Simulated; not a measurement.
The numbers below are computed, except where a source is named.
Species: the astatine ion At39+. Configuration: [Kr] 4d10.

Level of theory: Dirac Kohn-Sham, BLYP, spin-unpolarised, spherical densities, finite nucleus; Fermi nuclear charge, rms radius 5.5391 fm (a radial shooting solver on a logarithmic mesh with Libxc functionals).

Energy parts (eV):
| part | energy |
|---|---|
| total | -599451.49 |
| kinetic | 711038.99 |
| electron-nucleus | -1446716.92 |
| Hartree | 145743.48 |
| exchange-correlation | -9517.03 |

Orbitals (lengths in bohr, moments of r in powers of bohr; r(90%) holds 90 % of the orbital's charge):
| orbital | occ. | eigenvalue (eV) | r(90%) | small-component weight |
|---|---|---|---|---|
| 1s1/2 | 2 | -97317.61 | 0.0281 | 1.06e-01 |
| 2s1/2 | 2 | -18975.09 | 0.100 | 2.46e-02 |
| 2p1/2 | 2 | -18318.49 | 0.0872 | 2.47e-02 |
| 2p3/2 | 4 | -15719.57 | 0.0995 | 2.15e-02 |
| 3s1/2 | 2 | -5861.752 | 0.242 | 8.44e-03 |
| 3p1/2 | 2 | -5565.933 | 0.234 | 8.38e-03 |
| 3p3/2 | 4 | -4972.190 | 0.256 | 7.47e-03 |
| 3d3/2 | 4 | -4491.316 | 0.230 | 7.32e-03 |
| 3d5/2 | 6 | -4366.502 | 0.237 | 7.08e-03 |
| 4s1/2 | 2 | -2470.608 | 0.485 | 3.41e-03 |
| 4p1/2 | 2 | -2340.160 | 0.486 | 3.34e-03 |
| 4p3/2 | 4 | -2162.381 | 0.522 | 3.03e-03 |
| 4d3/2 | 4 | -1953.523 | 0.518 | 2.87e-03 |
| 4d5/2 | 6 | -1917.191 | 0.528 | 2.80e-03 |

The highest occupied level is 4d5/2 at -1917.2 eV. The density falls to 0.001 e/bohr^3 at r = 1.01 bohr.

The run behind this took 0.11 s on one thread (processor not recorded).
